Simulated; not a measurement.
Q: Name a neutral molecule of B, C and H with HOMO energy (PBE0/def2-TZVPP) between -8.70 and -8.40 eV and LUMO energy (PBE0/def2-TZVPP) between -1.60 and -1.30 eV (PBE0-D4/def2-TZVP geometry).

A: `BCB(C)C` (-8.51 eV, -1.50 eV). Other molecules can fit too; these were computed, each in one conformer that needn't be the lowest.

Wall-clock times of runs on this molecule (15 atoms): PBE0-D4/def2-TZVPP single point, 3.4 s; PBE0-D4/def2-TZVP relaxation, 1.7 min. They ran on 4 threads of Arm Neoverse V1. The hosts were shared, and the program was a development build.
